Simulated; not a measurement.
The numbers below are computed, except where a source is named.
Species: Sm V. Configuration: [Xe] 4f4 (the NIST ground configuration). Code: a radial shooting solver on a logarithmic mesh with Libxc functionals. Model: scalar-relativistic Kohn-Sham, SCAN, spin-polarised, spherical densities, finite nucleus; open shells are filled with parallel spins first (spin-orbit coupling, left out, can overturn this in heavy ions); meta-GGA in the generalised Kohn-Sham scheme; Fermi nuclear charge, rms radius 5.0819 fm.

Local quantities along the radius. ELF = 1/(1 + alpha^2) is the electron localisation function; alpha = (tau - tau_W)/tau_unif compares the Pauli kinetic energy density with that of the uniform gas (summed over spins). tau is taken from the large components.

```
   r/bohr * ELF (the largest magnitude, 0.999, reaches the edge; | marks zero)
  0.00186 |                                                      *
 0.002442 |                                                      *
  0.00323 |                                                      *
  0.00424 |                                                      *
  0.00561 |                                                      *
 0.007364 |                                                      *
 0.009744 |                                                     *
  0.01279 |                                                    *
  0.01692 |                                               *
  0.02221 |                                  *
  0.02939 |                   *
  0.03889 |                   *
  0.05104 |                                *
  0.06753 |                                        *
  0.08864 |                                  *
   0.1173 |                   *
    0.154 |                        *
   0.2037 |                                       *
   0.2674 |                                   *
   0.3538 |           *
   0.4643 |                            *
   0.6144 |                                        *
   0.8064 |                         *
    1.067 |                 *
    1.412 |                                   *
    1.853 |                                       *
    2.452 |                    *
    3.218 | *
    4.258 *
```

On this mesh the ELF has minima near r = 0.034, 0.13, 0.35, 1.1 bohr, which separate the shells, and maxima near 0.068 (0.74), 0.23 (0.75), 0.61 (0.74), 1.6 (0.74).

Cost: the run behind this needed 0.25 s of wall time on one thread (processor not recorded).
